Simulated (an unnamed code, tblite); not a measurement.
Forces on [closo-1-(Et)B7H6]2- (C₂H₁₁B₇²⁻) at its PBE-D4/def2-SVPD geometry. Charge -2, multiplicity 1.

The xTB rows come from tblite. A multiply charged anion in the gas phase is held together partly by the finite basis. At PBE-D4/def2-TZVPD the highest occupied level of the charge -2 singlet lies above zero (up to 3.41 eV). The electron is either unbound and held by the finite basis, or the level is raised by self-interaction error.

GFN1-xTB (tblite), largest force 1.76 eV/Å:

```xyz
20
positions Å, forces eV/Å
B     1.115    1.418   -0.665    0.001    0.697   -0.313
B     0.701    0.030   -1.492   -0.195   -0.061   -0.705
B    -0.050    0.273    0.163   -1.089    0.040    0.214
B     1.254   -0.655    1.060    0.082   -0.418    0.614
B     0.791   -1.252   -0.427   -0.148   -0.682   -0.152
B     2.173   -0.053   -0.405    1.680   -0.260   -0.443
B     1.454    0.996    0.914    0.189    0.471    0.569
C    -1.617    0.480    0.550   -0.344    0.557    0.373
C    -2.523   -0.660    0.062   -0.137   -0.458   -0.229
H     1.149    2.557   -1.133    0.004   -0.315    0.133
H     0.383   -0.039   -2.680    0.103    0.029    0.331
H    -1.983    1.444    0.124    0.030   -0.433    0.135
H    -1.721    0.581    1.656   -0.067   -0.114   -0.437
H    -3.603   -0.526    0.324    0.548   -0.011   -0.102
H    -2.446   -0.765   -1.041   -0.095    0.133    0.487
H    -2.183   -1.628    0.487   -0.197    0.466   -0.104
H     1.413   -1.314    2.088   -0.032    0.186   -0.288
H     0.549   -2.430   -0.693    0.084    0.322    0.073
H     3.358   -0.225   -0.707   -0.326    0.063    0.092
H     1.787    1.767    1.814   -0.090   -0.211   -0.251
```

GFN2-xTB (tblite), largest force 1.12 eV/Å:

```
B -0.066 -0.999 0.393
B 0.260 0.052 1.074
B 0.877 -0.245 -0.288
B -0.172 0.569 -0.910
B 0.203 1.072 0.249
B -0.487 0.068 0.118
B -0.328 -0.674 -0.774
C -0.369 0.275 0.216
C 0.032 -0.310 -0.174
H 0.034 0.221 -0.092
H -0.041 -0.012 -0.249
H -0.137 -0.363 0.164
H -0.225 -0.077 -0.348
H 0.310 -0.069 -0.094
H -0.060 0.157 0.614
H -0.194 0.591 -0.155
H 0.058 -0.134 0.199
H -0.022 -0.246 -0.058
H 0.246 -0.026 -0.058
H 0.082 0.150 0.170
```

PBE-D4/def2-TZVPD (unnamed code), largest force 0.22 eV/Å:

```
B 0.000 -0.034 0.006
B 0.011 0.005 0.028
B -0.010 -0.003 0.001
B 0.004 0.020 -0.029
B 0.008 0.018 0.012
B 0.092 -0.013 -0.025
B -0.004 -0.022 -0.025
C -0.003 0.151 0.085
C -0.052 -0.135 -0.065
H -0.008 -0.186 0.078
H 0.051 0.012 0.195
H 0.053 -0.177 0.077
H 0.005 -0.026 -0.200
H 0.180 -0.026 -0.046
H -0.020 0.019 0.219
H -0.072 0.191 -0.091
H -0.029 0.108 -0.166
H 0.041 0.195 0.044
H -0.190 0.027 0.048
H -0.058 -0.125 -0.146
```

Wall-clock times with 20 atoms in the input: PBE-D4/def2-TZVPD single point in the unnamed code, 9.5 s on 4 threads on Arm Neoverse V2. The hosts were shared with other jobs. The unnamed code was a development build.
